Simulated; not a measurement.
A made-up structure of CH$_{3}$F$_{2}$Si (charge -1), closed shell:

```
atom    x (Å)    y (Å)    z (Å)
  F1   1.5195  -1.1912   1.3562
  C2  -0.1408   0.6273  -0.2925
  F3  -0.9493  -2.0158   0.7762
 Si4   0.3554  -1.1377   0.1047
  H5  -0.8594   0.5754  -1.0700
  H6  -0.5397   1.3704   0.3496
  H7   0.7151   1.1013  -0.7004
```

It is relaxed with PBE-D4/def2-SVPD and then PBE0-D4/def2-TZVPD. Atoms count as bonded within 1.22 times the sum of their covalent radii (H–H: 0.88 Å). The end point is not checked to be a true minimum.

Q: Does its bonding change? (A judgement: the text doesn't fix the answer.)

A: The calculation gives: No: no bond forms or breaks.

Where it ends: The first stage lowers the energy by 0.79 eV in 8 steps. It ends as CH₃F₂Si ([CH3][Si]([F])[F]), total charge -1:
F1  (1.373, -0.963, 1.343)
C2  (-0.105, 0.556, -0.345)
F3  (-0.970, -1.745, 0.792)
Si4  (0.430, -1.278, -0.014)
H5  (-0.895, 0.591, -1.105)
H6  (-0.478, 1.030, 0.573)
H7  (0.745, 1.139, -0.720)
(Å)

Labels in which every atom is bracketed show which atoms are joined, not bond orders.

For scale, one of the runs: PBE0-D4/def2-TZVPD relaxation, 187 basis functions, launched by `dft run in.yaml --threads 2 --pin off --events-out ev --progress --plain --max-ram 4352MiB`. Hardware: 2 CPU threads of an Arm Neoverse V2, shared host. Wall time about 25 s.
